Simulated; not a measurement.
Reactions of `NC[SiH2]O`.

Program: an electronic-structure code. Geometries: PBE0-D4/def2-TZVP. ΔE: electronic, gas phase. CBS: MP2 limit from def2 TZ/QZ plus the TZ coupled-cluster correction, frozen cores. This one scheme is used for every species. Functionals use def2-TZVPP. B3LYP here is the variant with VWN-RPA as its local correlation; programs differ in this. Open shells (•) are unrestricted, without spin–orbit coupling. For Br, Ga, Ge outer-core shells are correlated without core-valence functions, which leaves a few kJ/mol of doubt a bond. Scalar relativity is left out up to krypton. One conformer a species, not always the lowest. Close contacts that the SMILES don't draw, and that count in the energies: Ga···O 2.24 Å in `O[SiH2][CH2][GaH2]`.

```json
{"reaction": "`NC[SiH2]O` + `[SiH3]S` → `NC[SiH2]S[SiH3]` + H₂O", "B2PLYP (kcal/mol)": "8.8", "B3LYP-D4 (kcal/mol)": "6.6", "MP2/CBS(def2) (kcal/mol)": "4.5", "CCSD(T)/CBS(def2) (kcal/mol)": "5.7"}
{"reaction": "`NC[SiH2]O` + HBr → `O[SiH2]CBr` + NH₃", "B2PLYP (kcal/mol)": "-7.5", "B3LYP-D4 (kcal/mol)": "-7.0", "MP2/CBS(def2) (kcal/mol)": "-9.4", "CCSD(T)/CBS(def2) (kcal/mol)": "-8.2"}
{"reaction": "`NC[SiH2]O` → `[CH2]N`• + `O[SiH2]`•", "B2PLYP (kcal/mol)": "78.0", "B3LYP-D4 (kcal/mol)": "77.0", "MP2/CBS(def2) (kcal/mol)": "87.1", "CCSD(T)/CBS(def2) (kcal/mol)": "84.1"}
{"reaction": "`NC[SiH2]O` + `C=C[SiH](O)[GeH2][OH]` → `C=C[SiH](O)[SiH2]O` + `N[CH2][GeH2][OH]`", "B2PLYP (kcal/mol)": "10.0", "B3LYP-D4 (kcal/mol)": "10.4", "MP2/CBS(def2) (kcal/mol)": "10.4", "CCSD(T)/CBS(def2) (kcal/mol)": "9.8"}
{"reaction": "`NC[SiH2]O` + `[CH3][GaH2]` → `O[SiH2][CH2][GaH2]` + CH₃NH₂", "B2PLYP (kcal/mol)": "-9.8", "B3LYP-D4 (kcal/mol)": "-9.6", "MP2/CBS(def2) (kcal/mol)": "-11.4", "CCSD(T)/CBS(def2) (kcal/mol)": "-11.0"}
{"reaction": "`NC[SiH2]O` + `N[SiH2][AlH2]` → `O[SiH2]N[SiH2][AlH2]` + CH₃NH₂", "B2PLYP (kcal/mol)": "-19.6", "B3LYP-D4 (kcal/mol)": "-19.5", "MP2/CBS(def2) (kcal/mol)": "-19.9", "CCSD(T)/CBS(def2) (kcal/mol)": "-19.5"}
{"reaction": "`NC[SiH2]O` + `N[SiH2]N` → `N[SiH2]N[SiH2]O` + CH₃NH₂", "B2PLYP (kcal/mol)": "-19.6", "B3LYP-D4 (kcal/mol)": "-19.3", "MP2/CBS(def2) (kcal/mol)": "-19.8", "CCSD(T)/CBS(def2) (kcal/mol)": "-19.5"}
{"reaction": "`NC[SiH2]O` + H₂S → `NC[SiH2]S` + H₂O", "B2PLYP (kcal/mol)": "9.7", "B3LYP-D4 (kcal/mol)": "9.0", "MP2/CBS(def2) (kcal/mol)": "7.1", "CCSD(T)/CBS(def2) (kcal/mol)": "7.8"}
```

Largest T1 diagnostic: 0.016, for `[CH2]N`•.

Wall times of runs on species here (2 to 14 atoms): PBE0-D4/def2-TZVPP single point (21 runs), 0.2 to 5.5 s each on 2 to 4 threads, plus one NVIDIA H100 GPU for 3 of the runs; B3LYP-D4/def2-TZVPP single point (21 runs), 0.25 to 8.5 s each on 2 to 4 threads, plus one NVIDIA H100 GPU for 3 of the runs; PBE0-D4/def2-TZVP relaxation (21 runs), 0.6 s to 1.8 min each on 2 to 4 threads, plus one NVIDIA H100 GPU for 4 of the runs; PBE0-D4/def2-TZVP vibrational analysis (15 runs), 0.8 s to 2.6 min each on 2 to 4 threads, plus one NVIDIA H100 GPU for one of the runs. They ran on various AMD EPYC, Arm Neoverse and Intel Xeon processors (where recorded). Some hosts and some GPUs were shared, so the times are rough. The program was a development build.
